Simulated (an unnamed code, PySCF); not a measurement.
C2H9FOSi2, SMILES OCC[SiH2][SiH2]F. Atoms are numbered in the order given.

```xyz
15

O     -1.3302    -1.3159     0.5572
C     -2.1003    -0.8194    -0.5326
C     -1.7913     0.6645    -0.6726
Si     0.0784     0.9892    -0.8606
Si     1.2389    -0.2595     0.7523
F      2.7723     0.3357     0.8163
H     -1.3941    -2.2788     0.5915
H     -3.1793    -0.9807    -0.3454
H     -1.8452    -1.3501    -1.4711
H     -2.1455     1.1970     0.2266
H     -2.3375     1.0854    -1.5326
H      0.3522     2.4496    -0.7133
H      0.5152     0.5701    -2.2295
H      1.3788    -1.6951     0.3811
H      0.6768    -0.1120     2.1214
```
Charge 0, spin multiplicity 1.

Geometry: B3LYP-D3(BJ)/def2-SVP. This is a generated structure with no PubChem entry under its InChIKey; it may be hypothetical. Other conformers were not sampled.

Two levels are set side by side: PBE-D3(BJ)/def2-SVP (unnamed code) and B3LYP-D3(BJ)/def2-SVP (unnamed code). Each level has its own optimised geometry; the coordinates shown are those of the second. Frequencies come from the Hessian of PySCF at each geometry. Differences are taken from unrounded values.

```
quantity                            B3LYP-D3(BJ)  PBE-D3(BJ)  PBE-D3(BJ) minus B3LYP-D3(BJ)
----------------------------------  ------------  ----------  -----------------------------
mean bond length (Å)                       1.443       1.452                          0.009
bond O1–C2 (Å)                             1.424       1.430                          0.006
bond C2–C3 (Å)                             1.522       1.524                          0.002
bond C3–Si4 (Å)                            1.907       1.914                          0.007
bond Si4–Si5 (Å)                           2.347       2.351                          0.004
bond Si5–F6 (Å)                            1.646       1.658                          0.012
bond O1–H7 (Å)                             0.966       0.974                          0.009
bond C2–H8 (Å)                             1.107       1.116                          0.009
bond C2–H9 (Å)                             1.108       1.117                          0.009
bond C3–H10 (Å)                            1.103       1.111                          0.007
bond C3–H11 (Å)                            1.102       1.109                          0.007
bond Si4–H12 (Å)                           1.493       1.506                          0.013
bond Si4–H13 (Å)                           1.497       1.510                          0.013
bond Si5–H14 (Å)                           1.489       1.505                          0.016
bond Si5–H15 (Å)                           1.487       1.501                          0.014
highest harmonic wavenumber (cm⁻¹)          3832        3720                           -112
mean harmonic wavenumber (cm⁻¹)             1218        1183                            -35
zero-point energy (kcal/mol)               67.93       65.97                          -1.95
```

GGA bonds tend to be longer and softer than those of functionals with exact exchange. Differences between two approximate levels are no errors against the true value.
